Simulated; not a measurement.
Born–Oppenheimer molecular dynamics of CH$_{9}$AlFNO (14 atoms, charge 0, multiplicity 1). It starts from a rough guess of a transition structure, not a stationary point.

Method: UKS LDA/6-31G*.

- ensemble: NVE (velocity Verlet)
- time step: 0.5 fs
- steps asked: 150
- starting velocities drawn for: 1000 K
- seed: 596814

Frames 2.5 fs apart, positions in Å, forces in eV/Å.

Velocities at 45 fs (Å/ps):

```
Al 5.94 4.20 4.57
H -18.96 36.53 8.93
C 5.06 8.40 -2.44
N -7.01 0.66 -5.03
H -22.40 -5.80 40.19
O 5.59 -9.40 -5.20
H -22.69 -20.43 -35.48
F -7.03 -3.86 -0.26
H -24.01 -28.52 30.30
H 14.20 5.52 6.05
H 2.09 21.51 6.37
H 4.78 35.50 15.41
H -18.43 -57.59 -7.60
H 7.25 13.37 -0.18
```

```xyz
14
Properties=species:S:1:pos:R:3:forces:R:3 time_fs=45 energy_less_start_eV=0.384 T=756
Al -0.091 -0.085 -0.459 0.26 -0.95 -0.96
H 1.616 -0.031 -0.173 -0.58 -0.79 -1.10
C -0.756 -1.661 0.575 1.79 0.78 -0.65
N -0.127 0.666 -2.108 2.06 -0.65 -0.93
H 0.195 1.396 1.122 3.05 0.29 0.80
O -0.552 1.411 0.495 0.75 0.84 -1.30
H 1.741 0.606 0.582 0.29 0.07 0.84
F 1.755 1.067 1.558 -0.70 0.56 0.25
H -0.073 -1.651 1.461 -0.30 -0.18 -0.12
H -0.427 -2.503 -0.037 0.66 -0.46 -0.37
H -1.714 -2.030 0.853 -1.57 0.35 0.53
H -0.821 1.344 -2.395 -0.31 0.23 -0.27
H 0.743 0.708 -2.765 -2.01 -0.16 1.49
H -1.192 1.516 1.153 -3.38 0.06 1.78
14
Properties=species:S:1:pos:R:3:forces:R:3 time_fs=47.5 energy_less_start_eV=0.265 T=829
Al -0.076 -0.075 -0.449 -0.47 -0.79 -1.30
H 1.556 0.031 -0.191 0.07 -1.12 -1.48
C -0.739 -1.639 0.568 0.85 -0.49 0.30
N -0.142 0.667 -2.122 -0.79 -0.25 0.96
H 0.221 1.387 1.230 1.40 0.00 -1.10
O -0.537 1.389 0.482 -0.69 2.00 3.76
H 1.694 0.565 0.529 0.35 0.54 1.48
F 1.736 1.058 1.558 -0.92 0.46 0.17
H -0.142 -1.724 1.527 -0.16 0.22 -0.61
H -0.376 -2.502 -0.030 0.08 -0.10 0.00
H -1.748 -1.964 0.878 -0.27 0.60 -0.34
H -0.808 1.431 -2.362 0.70 -0.71 -0.05
H 0.648 0.565 -2.750 -0.02 0.19 -0.36
H -1.252 1.547 1.179 -0.12 -0.56 -1.44
14
Properties=species:S:1:pos:R:3:forces:R:3 time_fs=50 energy_less_start_eV=0.378 T=759
Al -0.062 -0.068 -0.442 -1.35 -0.63 -1.67
H 1.504 0.032 -0.287 1.19 -0.35 -0.19
C -0.718 -1.619 0.563 -0.37 -1.45 0.66
N -0.159 0.666 -2.131 -1.86 -0.26 2.64
H 0.334 1.380 1.282 -0.11 -0.04 -1.69
O -0.525 1.375 0.482 -0.94 2.45 5.03
H 1.667 0.550 0.555 0.35 -0.11 0.38
F 1.715 1.050 1.558 -1.03 0.43 0.17
H -0.219 -1.785 1.561 0.22 0.51 -0.51
H -0.321 -2.506 -0.024 -0.56 0.34 0.31
H -1.800 -1.865 0.884 1.03 0.53 -1.06
H -0.759 1.481 -2.334 0.52 -0.54 -0.27
H 0.551 0.428 -2.759 1.25 -0.05 -1.76
H -1.333 1.549 1.137 1.67 -0.83 -2.04
14
Properties=species:S:1:pos:R:3:forces:R:3 time_fs=52.5 energy_less_start_eV=0.194 T=875
Al -0.051 -0.061 -0.438 -1.37 -0.44 -1.85
H 1.517 0.010 -0.398 1.43 0.07 0.73
C -0.699 -1.606 0.560 -0.50 -0.98 0.37
N -0.183 0.663 -2.131 1.42 -2.56 0.52
H 0.443 1.371 1.239 -1.06 0.24 -0.86
O -0.515 1.370 0.499 2.07 1.51 1.95
H 1.662 0.530 0.604 0.56 -0.61 -0.69
F 1.690 1.044 1.559 -0.88 0.44 0.23
H -0.283 -1.816 1.566 0.58 0.57 0.04
H -0.296 -2.492 -0.003 -0.73 0.11 0.06
H -1.798 -1.736 0.830 0.73 0.06 -1.02
H -0.683 1.505 -2.324 -0.32 0.70 -0.63
H 0.506 0.297 -2.849 -1.27 1.01 0.68
H -1.332 1.505 0.988 -0.64 -0.14 0.48
14
Properties=species:S:1:pos:R:3:forces:R:3 time_fs=55 energy_less_start_eV=0.102 T=935
Al -0.043 -0.056 -0.439 -0.33 -0.32 -1.78
H 1.610 -0.009 -0.468 0.57 0.16 1.07
C -0.681 -1.597 0.559 0.45 0.04 0.08
N -0.202 0.650 -2.128 0.96 -1.71 -0.49
H 0.492 1.377 1.147 -1.26 0.49 0.41
O -0.497 1.371 0.524 3.00 0.90 -0.09
H 1.690 0.476 0.617 0.66 -0.52 -0.83
F 1.662 1.040 1.560 -0.64 0.21 -0.14
H -0.314 -1.813 1.572 0.52 0.55 0.31
H -0.313 -2.475 0.021 -0.47 -0.57 -0.45
H -1.759 -1.602 0.717 -0.65 -0.30 -0.50
H -0.619 1.558 -2.347 0.11 -0.24 -0.21
H 0.400 0.221 -2.910 -1.30 1.13 1.20
H -1.369 1.451 0.860 -1.62 0.18 1.38
14
Properties=species:S:1:pos:R:3:forces:R:3 time_fs=57.5 energy_less_start_eV=0.042 T=974
Al -0.036 -0.051 -0.443 0.72 -0.22 -1.41
H 1.739 -0.019 -0.475 -0.18 0.12 1.12
C -0.661 -1.589 0.559 0.39 0.17 -0.13
N -0.217 0.631 -2.126 -0.98 0.89 0.94
H 0.473 1.410 1.080 -0.04 0.40 1.64
O -0.471 1.375 0.549 -2.50 0.79 -0.44
H 1.754 0.394 0.583 0.31 0.07 -0.49
F 1.632 1.036 1.561 -0.36 -0.18 -0.63
H -0.316 -1.778 1.594 0.07 0.49 -0.05
H -0.358 -2.488 0.021 -0.30 -0.55 -0.38
H -1.750 -1.485 0.574 -0.52 -0.41 0.00
H -0.550 1.597 -2.381 0.35 -1.22 0.48
H 0.224 0.204 -2.913 0.40 -0.45 -0.95
H -1.473 1.407 0.806 2.65 0.10 0.28
14
Properties=species:S:1:pos:R:3:forces:R:3 time_fs=60 energy_less_start_eV=-0.022 T=1015
Al -0.027 -0.047 -0.450 1.24 0.01 -0.71
H 1.859 -0.023 -0.417 -0.40 -0.06 0.68
C -0.641 -1.580 0.558 -0.79 -0.33 -1.14
N -0.236 0.614 -2.121 -0.43 0.10 0.74
H 0.452 1.466 1.106 1.15 -0.03 1.95
O -0.452 1.381 0.573 -2.79 0.33 -1.60
H 1.838 0.315 0.517 -0.12 0.38 -0.45
F 1.602 1.031 1.560 -0.27 -0.04 -0.36
H -0.314 -1.714 1.613 -0.29 0.32 -0.35
H -0.422 -2.530 0.002 -0.21 0.32 0.32
H -1.766 -1.393 0.432 0.84 -0.56 0.64
H -0.463 1.575 -2.391 -0.07 0.04 0.52
H 0.062 0.166 -2.961 0.33 -0.83 -0.83
H -1.444 1.371 0.776 1.81 0.35 0.59
14
Properties=species:S:1:pos:R:3:forces:R:3 time_fs=62.5 energy_less_start_eV=0.044 T=974
Al -0.015 -0.043 -0.459 1.05 0.44 0.23
H 1.957 -0.032 -0.326 -0.14 -0.76 -1.29
C -0.623 -1.572 0.551 -1.16 -0.46 -2.03
N -0.257 0.597 -2.113 0.41 -2.28 -1.82
H 0.491 1.517 1.240 0.94 -0.92 0.64
O -0.441 1.390 0.590 2.90 0.37 -2.04
H 1.915 0.258 0.429 -0.30 0.71 0.66
F 1.570 1.027 1.559 -0.55 0.70 0.55
H -0.327 -1.631 1.614 -0.33 0.07 -0.21
H -0.497 -2.555 0.000 0.12 0.60 0.68
H -1.738 -1.333 0.328 0.95 -0.46 1.06
H -0.379 1.555 -2.371 -0.13 1.15 0.22
H -0.081 0.088 -3.046 -0.30 0.59 1.86
H -1.335 1.354 0.785 -3.46 0.25 1.49
14
Properties=species:S:1:pos:R:3:forces:R:3 time_fs=65 energy_less_start_eV=-0.154 T=1098
Al -0.002 -0.038 -0.468 0.48 0.89 0.95
H 2.047 -0.087 -0.307 0.08 -0.95 -1.75
C -0.612 -1.567 0.534 -0.29 0.02 -1.66
N -0.276 0.572 -2.112 0.05 -0.48 -1.97
H 0.586 1.517 1.414 0.28 -0.99 -0.59
O -0.424 1.399 0.601 -0.87 0.14 -0.56
H 1.975 0.243 0.381 -0.29 0.70 0.86
F 1.536 1.024 1.558 0.29 0.75 1.47
H -0.359 -1.544 1.602 -0.20 -0.12 -0.01
H -0.565 -2.550 0.035 0.51 -0.20 0.39
H -1.661 -1.299 0.283 -0.42 0.00 0.89
H -0.301 1.587 -2.335 0.03 -0.64 0.38
H -0.237 0.038 -3.035 0.00 0.72 1.53
H -1.370 1.353 0.869 0.37 0.17 0.09
14
Properties=species:S:1:pos:R:3:forces:R:3 time_fs=67.5 energy_less_start_eV=0.266 T=831
Al 0.013 -0.031 -0.474 -0.02 1.06 1.19
H 2.139 -0.188 -0.376 -0.31 0.62 0.90
C -0.601 -1.561 0.509 0.64 0.49 -0.57
N -0.295 0.545 -2.119 0.34 1.88 1.16
H 0.682 1.469 1.556 -3.07 0.99 -1.05
O -0.409 1.409 0.609 -3.34 -0.16 0.30
H 2.020 0.262 0.368 0.08 -0.75 -1.57
F 1.505 1.024 1.563 4.28 -1.27 1.84
H -0.403 -1.464 1.588 -0.01 -0.28 -0.07
H -0.603 -2.556 0.094 0.58 -0.91 0.05
H -1.609 -1.265 0.290 -1.64 0.37 0.39
H -0.223 1.587 -2.279 -0.17 -1.39 0.06
H -0.395 0.022 -2.949 -0.04 -0.73 -1.52
H -1.402 1.361 0.961 2.66 0.09 -1.12
14
Properties=species:S:1:pos:R:3:forces:R:3 time_fs=70 energy_less_start_eV=0.112 T=925
Al 0.028 -0.021 -0.478 -0.21 0.94 1.39
H 2.213 -0.259 -0.404 -0.38 0.79 0.82
C -0.588 -1.554 0.481 -0.74 0.19 -0.21
N -0.312 0.524 -2.122 0.33 -0.43 0.99
H 0.624 1.463 1.637 -1.37 0.15 -1.28
O -0.405 1.419 0.617 -0.62 -0.05 -0.66
H 2.068 0.243 0.276 0.16 -0.78 -1.17
F 1.485 1.020 1.573 2.99 -0.72 1.52
H -0.447 -1.400 1.569 0.27 -0.36 -0.15
H -0.609 -2.608 0.158 0.40 0.06 0.18
H -1.640 -1.215 0.323 -0.27 -0.19 0.16
H -0.155 1.518 -2.221 -0.19 0.44 -0.69
H -0.556 -0.024 -2.929 0.08 0.06 -0.69
H -1.298 1.374 0.995 -0.43 -0.08 -0.24
14
Properties=species:S:1:pos:R:3:forces:R:3 time_fs=72.5 energy_less_start_eV=0.533 T=660
Al 0.043 -0.010 -0.479 -0.25 0.63 1.55
H 2.269 -0.295 -0.398 0.25 -1.29 -1.69
C -0.579 -1.545 0.453 -2.01 -0.24 0.34
N -0.328 0.502 -2.121 -0.50 -2.22 -0.68
H 0.485 1.468 1.641 1.48 -1.10 -1.74
O -0.403 1.429 0.623 1.92 0.30 -1.62
H 2.122 0.190 0.127 -0.40 1.35 1.56
F 1.475 1.014 1.588 0.36 0.22 1.25
H -0.475 -1.358 1.543 0.53 -0.33 -0.09
H -0.590 -2.656 0.231 0.21 1.07 0.07
H -1.689 -1.176 0.363 1.02 -0.77 -0.16
H -0.097 1.469 -2.203 -0.16 1.14 -1.07
H -0.707 -0.064 -2.948 0.99 1.47 1.33
H -1.230 1.382 1.022 -3.42 -0.24 0.94
```

Of the whole run (75 fs, mean temperature of the second half 882 K): The conserved energy stayed within 0.43 meV per atom of its start (net change -0.051 meV per atom), so the integration is sound. A run of 0.075 ps of so small a system gives no equilibrium averages. The orbitals were unrestricted but ended closed-shell.

The run took 7.7 min on 2 threads of Arm Neoverse N1, on a shared host, peak memory 0.16 GiB.
